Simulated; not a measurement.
Task: Charge is removed step by step from the 3s down level of the copper ion Cu15+, starting from [Ne] 3s(up 1, down 1) 3p2. Level of theory: scalar-relativistic Kohn-Sham, BLYP, spin-polarised, spherical densities, finite nucleus; open shells are filled with parallel spins first; Fermi nuclear charge, rms radius 3.8823 fm (a radial shooting solver on a logarithmic mesh with Libxc functionals). At the starting occupation the eigenvalue is -535.35 eV. Estimate the energy to remove one whole electron from this level, the eigenvalue at the end, and how far E(n) bends from a straight line.

Result: Delta-SCF 551.93 eV; final eigenvalue -567.69 eV; the deviation from the straight line is -4.132 eV at 0.5 electron removed, the largest on the grid computed. Slater's transition state (half an electron removed) gives 552.07 eV. Integrating minus the eigenvalue over the occupation (Janak's theorem) gives 551.98 eV. In this scalar-relativistic scheme the density is built from large components alone, so the theorem holds only approximately. The mean slope of the eigenvalue, de/dn, is 32.3 eV per electron.

Time and hardware: 11 timed runs behind this took 0.16 to 0.17 s of wall time each (median 0.16 s), on one thread (processor not recorded).
